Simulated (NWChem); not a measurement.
```json
[
 {"": "A", "SMILES": "[CH3][In]([Cl])[Br]", "formula": "CH3BrClIn", "geometry optimised at": "PBE-D3(BJ)/def2-SVP"},
 {"": "B", "SMILES": "[Cl][Sn]([F])([OH])[F]", "formula": "SnHOClF2", "geometry optimised at": "PBE0/def2-SVP"},
 {"": "C", "SMILES": "[Cl][SbH][Cl]", "formula": "SbHCl2", "geometry optimised at": "PBE-D3(BJ)/def2-SVP"},
 {"": "D", "SMILES": "[NH2][ZnH]", "formula": "ZnNH3", "geometry optimised at": "PBE0/def2-SVP"}
]
```

Q: Rank by dipole moment, lowest first, as NWChem gives it at PBE0/def2-SVP; def2 core potentials past Kr. Flexible species stand in one conformer each, which need not be the lowest.

A: D (1.00 D), B (1.53 D), C (3.03 D), A (3.66 D)
